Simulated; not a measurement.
Reaction (formal exchange of groups at the Si–C bond): `FC(F)([SiH3])Cl` + `FC1C[SiH2]1` → `FC1([SiH3])C[SiH2]1` + `FC(F)Cl`

Computed with an electronic-structure code on PBE0-D4/def2-TZVP structures; ΔE is electronic, products minus reactants. CBS: MP2 limit from def2 TZ/QZ plus the TZ coupled-cluster correction, frozen cores. DFT in def2-TZVPP. B3LYP here is the variant with VWN-RPA as its local correlation; programs differ in this.

```csv
level,ΔE (kcal/mol)
B3LYP-D4,-5.3
B3LYP,-4.4
MP2/def2-TZVPP,-6.9
CCSD/def2-TZVPP,-6.2
CCSD(T)/def2-TZVPP,-6.2
HF/def2-QZVPP,-5.8
HF/CBS(def2),-5.8
CCSD/CBS(def2),-5.8
```

Problem. What does CCSD(T)/CBS give? (An estimate is asked.)

Solution. Computed: -5.9 kcal/mol. The listed levels differ from it by 0.6, 1.5, -1.0, -0.3, -0.3, 0.1, 0.1, 0.1 kcal/mol.

Largest T1 diagnostic among the species: 0.013.

The D4 term adds −0.9 kcal/mol with B3LYP and −0.5 kcal/mol with PBE0; it sums over pairs of atoms, weighted by their polarisabilities, and B3LYP, whose exchange is more repulsive, gets the larger term. From PBE to PBE0 (25 % exact exchange), in def2-TZVPP and without D4, ΔE moves by −0.9 kcal/mol.

CCSD(T)/CBS has its own doubt, a few kJ/mol and more with outer-core shells, so smaller differences from it don't rank the levels.

Wall-clock times of runs on species here (5 to 12 atoms): PBE0-D4/def2-TZVPP single point (4 runs), 1.6 to 3.5 s each; PBE0-D4/def2-TZVP vibrational analysis (3 runs), 28 s to 3.2 min each. They ran on 2 to 4 threads of Arm Neoverse V1 or Arm Neoverse V2 (where recorded). Some hosts were shared, so the times are rough. The program was a development build.
